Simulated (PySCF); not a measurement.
**C₆ coefficients of unlike pairs at PBE0**

Calculated with PySCF 2.14 from the dipole response of each species, C₆(A,B) = (3/π) ∫ α_A(iu) α_B(iu) du, in atomic units, from isotropic polarisabilities. For ions this is the dispersion term alone; charge-induced terms of lower order in 1/R come first.

| species | configuration | basis | relativity | α (bohr³) | C₆ (like pair) |
| --- | --- | --- | --- | --- | --- |
| Rn²⁺ | [Xe] 4f14 5d10 6s2 6p4 (3P) | aug-cc-pVQZ-PP with one added diffuse shell each of s, p, d, f, g type with ECP60MDF (8s8p6d4f3g) | core potential | 15.32 | 129.0 |
| Pd⁺ | [Kr] 4d9 (2D) | x2c-QZVPPall with one added diffuse shell each of s, p, d, f, g type (14s9p8d5f3g) | spin-free X2C | 11.58 | 70.63 |
| Ti³⁺ | [Ar] 3d1 (2D) | aug-cc-pVDZ-DK (7s6p4d2f) | spin-free X2C | 2.052 | 4.924 |
| In²⁺ | [Kr] 4d10 5s1 (2S) | def2-TZVPPD with the def2 core potential (28 electrons) (7s5p4d2f) | core potential | 13.89 | 65.25 |

**Question.** Estimate C₆ for Ti³⁺ with Rn²⁺.

**Answer.** The integral gives 23.90. The combination rule 2 C_A C_B / (C_A α_B/α_A + C_B α_A/α_B) gives 23.51 and the geometric mean 25.20.

No spin-orbit coupling is included, so Rn²⁺, close to jj coupling, stand for model states.

The other pairs:

| pair | C₆ |
| --- | --- |
| In²⁺, Rn²⁺ | 90.51 |
| Ti³⁺, Pd⁺ | 17.92 |
| In²⁺, Pd⁺ | 67.04 |
| In²⁺, Ti³⁺ | 16.40 |
| Pd⁺, Rn²⁺ | 95.26 |
